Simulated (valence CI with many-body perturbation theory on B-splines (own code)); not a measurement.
## Which ion has this spectrum?

A relativistic CI+MBPT calculation for an atom or ion with 41 electrons gives these levels (eV):

| J | Parity | E | g |
| --- | --- | --- | --- |
| 5/2 | even | 0.00 | 1.22 |
| 5/2 | even | 109.97 | 1.31 |
| 7/2 | even | 117.13 | 1.17 |
| 3/2 | even | 118.41 | 1.10 |
| 11/2 | even | 118.51 | 1.09 |
| 9/2 | even | 121.98 | 1.12 |
| 5/2 | even | 124.61 | 1.12 |
| 7/2 | even | 127.06 | 1.05 |
| 1/2 | even | 127.96 | 1.68 |
| 3/2 | even | 139.67 | 0.81 |
| 5/2 | even | 226.15 | 1.35 |
| 7/2 | even | 232.25 | 1.21 |

The energies are calculated, and their last digits are not significant.

Problem. Which is it?
A. Lr62+
B. Rf63+
C. Sg65+
D. Bh66+

Solution. C. Sg65+, ground level (4d3/2^4 4d5/2) J=5/2.

Cost: the calculation behind this needed 2.8 min on one thread of Arm Neoverse V1. The host was shared, so the time is rough.
